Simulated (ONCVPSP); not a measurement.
**PBE ONCV dataset for francium, scalar-relativistic all-electron reference.**

* Element: Fr
* Generator: ONCVPSP 4.0.1
* Type: optimised norm-conserving Vanderbilt (ONCV)
* Functional: PBE
* Relativity: scalar-relativistic
* Frozen core: [Rn]
* Valence charge: 1
* Reference configuration: 7s0.5 7p0.5
* Partial waves: 7s: rc 3.60 bohr, ncon 4, nbas 7, qcut 1.7 1/bohr, 3 projectors, debl 0.3 Ha; 7p: rc 4.00 bohr, ncon 4, nbas 8, qcut 2.3 1/bohr, 2 projectors, debl 3.9 Ha; d scattering state at 0.12 Ha: rc 3.70 bohr, ncon 5, nbas 8, qcut 2.8 1/bohr, 1 projector
* Local potential: polynomial inside 2.35 bohr (lpopt 2, dvloc0 -1 Ha)
* Core correction: Teter function, fcfact 1.75, rcfact 1.6

All-electron outer shells of the reference configuration (PBE, scalar-relativistic, ld1.x):

```
shell  level (eV)  outermost node (bohr)  outermost maximum (bohr)
   6p      -12.95                   1.01                      1.93
   7s       -2.58                   2.12                      4.47
   7p       -0.97                   2.79                      7.09
```

(1) Does this generation succeed?

Results:

(1) No. ONCVPSP 4.0.1 stopped with "optimize: ERROR ps0norm > uunorm, code will stop": the continuity conditions at rc already need more norm inside rc than the all-electron wave has, so norm conservation cannot be met. It happened in the s channel.

Cost: the ONCVPSP run behind this lasted 0.61 s of wall time on one thread (processor not recorded).
